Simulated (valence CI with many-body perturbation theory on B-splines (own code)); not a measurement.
The numbers below are computed, except where a source is named.
## Energy levels of At LIV

Method: configuration interaction combined with many-body perturbation theory (CI+MBPT): four valence electrons over a frozen Dirac-Fock core [Ar] 3d10, radial functions for each j: 9 s, 9 p, 8 d, 6 f, 3 g, 1 h, with the one-electron correlation potential Σ1, the two-electron term Σ2, the three-electron term Σ3, Breit, model QED; selected CI, second order for the rest, scaled by the run's own slope (own B-spline code, finite nucleus).

No measured spectrum was set against this ion. As an estimate, large intervals hold to a few tenths of a per cent, small ones and those within an open d or f shell to about a per cent.

Levels 1 to 35 of 35, with energies above the lowest level, (4s^2 4p1/2^2) J=0. "Leading %" is the weight of the configuration and term that name the level; weights of strongly mixed levels are sums over their largest components and can fall short, so below about 35 % the name and the second component can differ from the true leading terms, or belong to a minority configuration. In the jj column 3d3/2^4 stands for four electrons in 3d with j = 3/2.

| No. | Configuration | Term | J | E (eV) | Leading % | Second component | Leading jj | g |
| --- | --- | --- | --- | --- | --- | --- | --- | --- |
| 1 | 4s2.4p2 | 3P | 0 | 0.00 | 69 | 31 % 4s2.4p2 1S | 4s^2 4p1/2^2 (100 %) |  |
| 2 | 4s2.4p2 | 3P | 1 | 197.19 | 100 |  | 4s^2 4p1/2 4p3/2 (100 %) | 1.495 |
| 3 | 4s2.4p2 | 1D | 2 | 202.40 | 64 | 35 % 4s2.4p2 3P | 4s^2 4p1/2 4p3/2 (99 %) | 1.168 |
| 4 | 4s.4p3 | 3P° | 2 | 323.11 | 47 | 27 % 4s.4p3 5S° | 4s 4p1/2^2 4p3/2 (98 %) | 1.533 |
| 5 | 4s.4p3 | 3D° | 1 | 340.93 | 33 | 27 % 4s.4p3 1P° | 4s 4p1/2^2 4p3/2 (94 %) | 1.094 |
| 6 | 4s2.4p.4d | 3F° | 2 | 389.56 | 75 | 20 % 4s2.4p.4d 1D° | 4s^2 4p1/2 4d3/2 (99 %) | 0.757 |
| 7 | 4s2.4p2 | 3P | 2 | 403.59 | 64 | 35 % 4s2.4p2 1D | 4s^2 4p3/2^2 (99 %) | 1.318 |
| 8 | 4s2.4p.4d | 3D° | 1 | 412.59 | 50 | 28 % 4s2.4p.4d 1P° | 4s^2 4p1/2 4d3/2 (94 %) | 0.847 |
| 9 | 4s2.4p2 | 1S | 0 | 414.83 | 68 | 31 % 4s2.4p2 3P | 4s^2 4p3/2^2 (99 %) |  |
| 10 | 4s2.4p.4d | 3P° | 2 | 443.33 | 46 | 33 % 4s2.4p.4d 3D° | 4s^2 4p1/2 4d5/2 (96 %) | 1.294 |
| 11 | 4s2.4p.4d | 3F° | 3 | 444.46 | 51 | 26 % 4s2.4p.4d 1F° | 4s^2 4p1/2 4d5/2 (98 %) | 1.112 |
| 12 | 4s.4p3 | 3D° | 2 | 515.94 | 49 | 46 % 4s.4p3 5S° | 4s 4p1/2 4p3/2^2 (96 %) | 1.543 |
| 13 | 4s.4p2.4d | 3D | 1 | 516.95 | 44 | 39 % 4s.4p2.4d 5F | 4s 4p1/2^2 4d3/2 (99 %) | 0.446 |
| 14 | 4s.4p2.4d | 3D | 2 | 521.59 | 30 | 19 % 4s.4p2.4d 5F | 4s 4p1/2^2 4d3/2 (97 %) | 1.135 |
| 15 | 4s.4p3 | 3D° | 3 | 526.69 | 96 |  | 4s 4p1/2 4p3/2^2 (96 %) | 1.319 |
| 16 | 4s.4p3 | 3P° | 0 | 533.63 | 96 |  | 4s 4p1/2 4p3/2^2 (96 %) |  |
| 17 | 4s.4p3 | 3P° | 1 | 542.79 | 44 | 20 % 4s.4p3 3D° | 4s 4p1/2 4p3/2^2 (95 %) | 1.294 |
| 18 | 4s.4p3 | 1D° | 2 | 544.81 | 70 | 15 % 4s.4p3 3D° | 4s 4p1/2 4p3/2^2 (92 %) | 1.085 |
| 19 | 4s.4p3 | 3S° | 1 | 546.58 | 36 | 23 % 4s.4p3 3D° | 4s 4p1/2 4p3/2^2 (98 %) | 1.350 |
| 20 | 4s.4p2.4d | 3D | 3 | 567.69 | 35 | 20 % 4s.4p2.4d 5D | 4s 4p1/2^2 4d5/2 (97 %) | 1.347 |
| 21 | 4s.4p2.4d | 3F | 2 | 577.39 | 27 | 22 % 4s.4p2.4d 1D | 4s 4p1/2^2 4d5/2 (95 %) | 1.030 |
| 22 | 4s2.4p.4d | 3D° | 2 | 606.37 | 49 | 22 % 4s2.4p.4d 1D° | 4s^2 4p3/2 4d3/2 (91 %) | 1.050 |
| 23 | 4s2.4p.4d | 3P° | 1 | 608.63 | 55 | 36 % 4s2.4p.4d 3D° | 4s^2 4p3/2 4d3/2 (95 %) | 1.109 |
| 24 | 4s2.4p.4d | 3F° | 3 | 608.67 | 46 | 36 % 4s2.4p.4d 1F° | 4s^2 4p3/2 4d3/2 (95 %) | 1.092 |
| 25 | 4s2.4p.4d | 3P° | 0 | 608.77 | 95 |  | 4s^2 4p3/2 4d3/2 (95 %) |  |
| 26 | 4s2.4p.4d | 3F° | 4 | 636.34 | 99 |  | 4s^2 4p3/2 4d5/2 (99 %) | 1.244 |
| 27 | 4s2.4p.4d | 3P° | 2 | 642.19 | 44 | 40 % 4s2.4p.4d 1D° | 4s^2 4p3/2 4d5/2 (96 %) | 1.242 |
| 28 | 4s2.4p.4f | 3G | 3 | 651.75 | 70 | 19 % 4s2.4p.4f 1F | 4s^2 4p1/2 4f5/2 (96 %) | 0.820 |
| 29 | 4s2.4p.4d | 3D° | 3 | 657.92 | 60 | 38 % 4s2.4p.4d 1F° | 4s^2 4p3/2 4d5/2 (95 %) | 1.199 |
| 30 | 4s2.4p.4f | 3F | 2 | 659.13 | 46 | 29 % 4s2.4p.4f 1D | 4s^2 4p1/2 4f5/2 (96 %) | 0.875 |
| 31 | 4s2.4p.4d | 1P° | 1 | 661.71 | 63 | 24 % 4s2.4p.4d 3P° | 4s^2 4p3/2 4d5/2 (97 %) | 1.071 |
| 32 | 4s2.4p.4f | 3D | 3 | 668.95 | 50 | 29 % 4s2.4p.4f 3F | 4s^2 4p1/2 4f7/2 (96 %) | 1.197 |
| 33 | 4s2.4p.4f | 3G | 4 | 669.20 | 42 | 29 % 4s2.4p.4f 1G | 4s^2 4p1/2 4f7/2 (97 %) | 1.082 |
| 34 | 4p4 | 3P | 2 | 670.10 | 59 | 28 % 4p4 1D | 4p1/2^2 4p3/2^2 (87 %) | 1.300 |
| 35 | 4p4 | 1S | 0 | 679.66 | 56 | 31 % 4p4 3P | 4p1/2^2 4p3/2^2 (87 %) |  |

The ionisation energy to 4s2.4p 2P°_1/2 of the next ion comes out as 3314.2 eV (NIST: 3312 ± 5 eV (theoretical)). All 35 levels together are meant to be complete up to 688.17 eV.

The calculation behind this took 73 s of wall time on one thread of Arm Neoverse N1. The host was shared, so the time is rough.
